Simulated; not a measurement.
Question: Md3+, configuration [Xe] 4f14 5d10 5f12 6s1.75 6p6 6d0.25 (fractional occupations, a model configuration). Calculated with a radial shooting solver on a logarithmic mesh with Libxc functionals: Dirac Kohn-Sham, LDA (Slater exchange, Perdew-Wang correlation), spin-unpolarised, spherical densities, point nucleus; open shells are shared between the two j in proportion to 2j + 1. Some entries of the table are withheld. Estimate them.

| orbital | occ. | eigenvalue (eV) | <1/r> (bohr^-1) |
|---|---|---|---|
| 1s1/2 | 2 | -146169.1 | 148.0 |
| 2s1/2 | 2 | -28343.52 | 38.24 |
| 2p1/2 | 2 | -27398.65 | 38.04 |
| 2p3/2 | 4 | -21235.00 | 25.41 |
| 3s1/2 | 2 | -7380.797 | 13.70 |
| 3p1/2 | 2 | -6954.081 | 13.56 |
| 3p3/2 | 4 | -5499.252 | 10.20 |
| 3d3/2 | 4 | -4854.377 | 10.11 |
| 3d5/2 | 6 | -4577.520 | 9.507 |
| 4s1/2 | 2 | -1999.179 | 5.867 |
| 4p1/2 | 2 | -1802.511 | (1) |
| 4p3/2 | 4 | -1405.520 | (2) |
| 4d3/2 | 4 | (3) | 4.420 |
| 4d5/2 | 6 | (4) | 4.207 |
| 4f5/2 | 6 | -633.2569 | 3.973 |
| 4f7/2 | 8 | -613.7165 | 3.893 |
| 5s1/2 | 2 | -485.6730 | (5) |
| 5p1/2 | 2 | -404.1859 | 2.554 |
| 5p3/2 | 4 | -299.7233 | 2.109 |
| 5d3/2 | 4 | -182.4657 | 1.891 |
| 5d5/2 | 6 | -167.0851 | 1.804 |
| 6s1/2 | 1.75 | -92.7843 | 1.117 |
| 6p1/2 | 2 | -68.0468 | (6) |
| 6p3/2 | 4 | -51.1062 | (7) |
| 5f5/2 | 5.14286 | -38.0346 | 1.307 |
| 5f7/2 | 6.85714 | -35.7424 | 1.268 |
| 6d3/2 | 0.1 | -25.0556 | (8) |
| 6d5/2 | 0.15 | -23.8265 | (9) |

Answer: 
(1) 4p1/2 <1/r> (bohr^-1): 5.743
(2) 4p3/2 <1/r> (bohr^-1): 4.589
(3) 4d3/2 eigenvalue (eV): -1102.670
(4) 4d5/2 eigenvalue (eV): -1032.768
(5) 5s1/2 <1/r> (bohr^-1): 2.672
(6) 6p1/2 <1/r> (bohr^-1): 0.9965
(7) 6p3/2 <1/r> (bohr^-1): 0.8097
(8) 6d3/2 <1/r> (bohr^-1): 0.5724
(9) 6d5/2 <1/r> (bohr^-1): 0.5446

The calculation behind this took 0.22 s of wall time on one thread (processor not recorded).
